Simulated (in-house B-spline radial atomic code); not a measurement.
Ionisation energies with and without relativity, with size and susceptibility from the Dirac run. Dirac energy differences include first-order Breit, QED and recoil terms. NIST's values go from ground level to ground level; the uncertainty of those that are theory runs from under 0.1 % in few-electron ions to several per cent in heavy many-electron ones. Computed with a radial B-spline atomic code at the basis-set limit: non-relativistic Hartree-Fock and Dirac-Hartree-Fock, averages of the configuration (point nuclei without relativity, finite nuclei with it).

For ions that NIST doesn't list, the configuration is carried over from the isoelectronic series.

```csv
ion,configuration,configuration after,ionisation non-relativistic (eV),ionisation Dirac Breit and QED (eV),tabulated value (eV),radius at density 0.001 (bohr),diamagnetic susceptibility (10⁻⁶ cm³/mol)
Be3+,1s1,bare,217.69,217.72,217.7186,1.24,-0.14842
Sc3+,[Ne] 3s2 3p6,[Ne] 3s2 3p5,72.48,72.49,73.4894,2.722,-9.9259
Mn3+,[Ar] 3d4,[Ar] 3d3,?,?,?,?,?
Co3+,[Ar] 3d6,[Ar] 3d5,53.44,53.10,51.27,2.654,-10.245
Ge3+,[Ar] 3d10 4s1,[Ar] 3d10,43.98,44.60,45.7155,3.074,-11.618
Se3+,[Ar] 3d10 4s2 4p1,[Ar] 3d10 4s2,41.72,41.81,42.947,3.303,-14.768
Sn3+,[Kr] 4d10 5s1,[Kr] 4d10,?,?,?,?,?
Er3+,[Xe] 4f11,[Xe] 4f10,46.86,41.27,42.42,3.118,-26.137
Tl3+,[Xe] 4f14 5d10,[Xe] 4f14 5d9,51.77,50.20,51.14,3.17,-29.436
Bi3+,[Xe] 4f14 5d10 6s2,[Xe] 4f14 5d10 6s1,37.78,42.56,45.37,3.501,-32.711
Np3+,[Rn] 5f4,[Rn] 5f3,?,?,?,?,?
Md3+,[Rn] 5f12,[Rn] 5f11,51.09,40.70,40,3.268,-37.429
Cn3+,[Rn] 5f14 6d7 7s2,[Rn] 5f14 6d6 7s2,53.24,47.65,-,3.677,-45.611
```

Fill in the row of Mn3+.

ionisation non-relativistic (eV): 49.21; ionisation Dirac Breit and QED (eV): 48.94; tabulated value (eV): 51.21; radius at density 0.001 (bohr): 2.721; diamagnetic susceptibility (10⁻⁶ cm³/mol): -10.412.

Fill in the row of Sn3+.

ionisation non-relativistic (eV): 37.84; ionisation Dirac Breit and QED (eV): 39.25; tabulated value (eV): 40.74; radius at density 0.001 (bohr): 3.36; diamagnetic susceptibility (10⁻⁶ cm³/mol): -22.274.

Fill in the row of Np3+.

ionisation non-relativistic (eV): 38.38; ionisation Dirac Breit and QED (eV): 31.13; tabulated value (eV): 33.8; radius at density 0.001 (bohr): 3.561; diamagnetic susceptibility (10⁻⁶ cm³/mol): -40.918.

Run times: 50 timed runs behind this took 0.01 to 2.8 s of wall time each (median 0.18 s), on one thread (processor not recorded).
